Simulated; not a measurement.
The numbers below are computed, except where a source is named.
Ra9+, 79 electrons, occupied as [Xe] 4f14 5d10 6s1 (the NIST ground configuration).

Level of theory: non-relativistic Kohn-Sham, BLYP, spin-polarised, spherical densities, point nucleus; open shells are filled with parallel spins first (spin-orbit coupling, left out, can overturn this in heavy ions); relativity is left out, which matters for an element this heavy (a radial shooting solver on a logarithmic mesh with Libxc functionals).

Energy parts (eV):
part                       energy
total                  -628066.15
kinetic                 627958.17
electron-nucleus      -1482142.42
Hartree                 237074.06
exchange-correlation    -10955.96

Orbitals (lengths in bohr, moments of r in powers of bohr):
| orbital | occ. | eigenvalue (eV) | <1/r> |
|---|---|---|---|
| 1s up | 1 | -91681.93 | 87.45 |
| 1s down | 1 | -91681.88 | 87.45 |
| 2s up | 1 | -15824.13 | 20.69 |
| 2s down | 1 | -15824.10 | 20.69 |
| 2p up | 3 | -15287.64 | 20.74 |
| 2p down | 3 | -15287.60 | 20.74 |
| 3s up | 1 | -3994.008 | 8.109 |
| 3s down | 1 | -3993.973 | 8.109 |
| 3p up | 3 | -3734.294 | 8.071 |
| 3p down | 3 | -3734.258 | 8.071 |
| 3d up | 5 | -3249.002 | 8.016 |
| 3d down | 5 | -3248.969 | 8.016 |
| 4s up | 1 | -1050.802 | 3.633 |
| 4s down | 1 | -1050.739 | 3.633 |
| 4p up | 3 | -933.1968 | 3.554 |
| 4p down | 3 | -933.1320 | 3.554 |
| 4d up | 5 | -714.6341 | 3.395 |
| 4d down | 5 | -714.5676 | 3.395 |
| 4f up | 7 | -414.1017 | 3.134 |
| 4f down | 7 | -414.0345 | 3.134 |
| 5s up | 1 | -302.3330 | 1.649 |
| 5s down | 1 | -302.1519 | 1.650 |
| 5p up | 3 | -258.6204 | 1.559 |
| 5p down | 3 | -258.4102 | 1.560 |
| 5d up | 5 | -183.2827 | 1.358 |
| 5d down | 5 | -182.9513 | 1.361 |
| 6s up | 1 | -123.3565 | 0.7886 |
| 6s down | 0 | -122.2398 | 0.7871 |
| 6p up | 0 | -108.6635 | 0.7341 |
| 6p down | 0 | -107.6232 | 0.7304 |
| 7s up | 0 | -67.9828 | 0.4691 |

The highest occupied level is 6s up at -123.36 eV. For comparison, the ionisation energy in NIST's Atomic Spectra Database is 140 eV (theoretical). In exact Kohn-Sham theory the highest level is minus the ionisation energy, but local and semilocal functionals leave it too shallow, through self-interaction and a potential that decays too fast; potentials with the right tail come closer. Summed over all electrons, <r^2> = 25.93 bohr^2, which gives a Langevin (diamagnetic) susceptibility term of -20.5 x 10^-6 cm^3/mol. The spin density at the nucleus is 87.45 e/bohr^3 (1s 0.18, 2s 0.06, 3s 0.04, 4s -0.03, 5s -0.20, 6s 87.40).

Run time: the run behind this took 0.42 s on one thread (processor not recorded).
